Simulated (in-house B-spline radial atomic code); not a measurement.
Ionisation energies along the 101-electron series, configuration [Rn] 5f14 7s1, as differences of self-consistent energies. NIST's values go from ground level to ground level; the uncertainty of those that are theory runs from under 0.1 % in few-electron ions to several per cent in heavy many-electron ones. Computed with an all-electron radial atomic-structure program (B-spline basis): non-relativistic Hartree-Fock, average of the configuration, point nuclei.

This level leaves out relativity, spin-orbit splitting included, which matters for heavy ions.

```tsv
ion	configuration after	ionisation energy (eV)	IE/(q+1)² (eV)	-ε less Coulomb ΔSCF (eV)	tabulated value (eV)	tabulated kind	computed minus tabulated (eV)
No+	[Rn] 5f14	9.819	2.4547	0.017247	12.93	tabulated theory	-3.111
Lr2+	[Rn] 5f14	17.361	1.929	0.025981	21.8	tabulated theory	-4.439
Rf3+	[Rn] 5f14	26.011	1.6257	0.032899	31.87	tabulated theory	-5.859
```

Time and hardware: 6 timed runs behind this needed 0.1 to 0.18 s of wall time each (median 0.12 s), on one thread (processor not recorded).
